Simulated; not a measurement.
Reactions of `[SiH3]C1(Cl)C=C1`.

Computed with an electronic-structure code on PBE0-D4/def2-TZVP structures; ΔE is electronic, products minus reactants. CBS: MP2 limit from def2 TZ/QZ plus the TZ coupled-cluster correction, frozen cores. This one scheme is used for every species. DFT in def2-TZVPP. B3LYP here is the variant with VWN-RPA as its local correlation; programs differ in this. def2 core potentials past Kr. For In outer-core shells are correlated without core-valence functions, which leaves a few kJ/mol of doubt a bond. Each species was taken in one conformer, which may not be the lowest.

| reaction | CCSD(T)/CBS(def2) (kJ/mol) |
| --- | --- |
| `[SiH3]C1(Cl)C=C1` + `OCCO` → `OCCO[SiH3]` + `ClC1C=C1` | ? |
| `[SiH3]C1(Cl)C=C1` + `N[SiH2]S` → `N[SiH2]S[SiH3]` + `ClC1C=C1` | -67 |
| `[SiH3]C1(Cl)C=C1` → `ClC1C=C1` + `[SiH2]` | 233 |
| `[SiH3]C1(Cl)C=C1` + H₂ → `[SiH3]C1C=C1` + HCl | ? |
| `[SiH3]C1(Cl)C=C1` + `[OH][In]([SH])[O][SiH3]` → `[SiH3][O][In]([SH])[O][SiH3]` + `ClC1C=C1` | -104 |
| `[SiH3]C1(Cl)C=C1` + `CB(C)N` → `CB(C)N[SiH3]` + `ClC1C=C1` | ? |
| `[SiH3]C1(Cl)C=C1` + `COB(O)S` → `COB(S)O[SiH3]` + `ClC1C=C1` | -89 |
| `[SiH3]C1(Cl)C=C1` + CH₄ → `CC1(Cl)C=C1` + SiH₄ | 31 |
| `[SiH3]C1(Cl)C=C1` + `BNC` → `BN(C)[SiH3]` + `ClC1C=C1` | -38 |
| `[SiH3]C1(Cl)C=C1` + `CNBF` → `FBN[SiH3]` + `CC1(Cl)C=C1` | -93 |

Problem. Fill in the missing values. (Best estimate.)

Solution. Computed: `[SiH3]C1(Cl)C=C1` + `OCCO` → `OCCO[SiH3]` + `ClC1C=C1`: -91.4 kJ/mol; `[SiH3]C1(Cl)C=C1` + H₂ → `[SiH3]C1C=C1` + HCl: -51.4 kJ/mol; `[SiH3]C1(Cl)C=C1` + `CB(C)N` → `CB(C)N[SiH3]` + `ClC1C=C1`: -42.2 kJ/mol.

Largest T1 diagnostic: 0.016, for `[OH][In]([SH])[O][SiH3]`.

Wall times of runs on species here (2 to 15 atoms): PBE0-D4/def2-TZVPP single point (23 runs), 0.05 to 9.5 s each on 2 to 4 threads, plus one NVIDIA H100 GPU for 2 of the runs; PBE0-D4/def2-TZVP vibrational analysis (16 runs), 0.15 s to 4.8 min each on 2 to 4 threads. They ran on various AMD EPYC, Arm Neoverse and Intel Xeon processors (where recorded). Some hosts and some GPUs were shared, and the program was a development build.
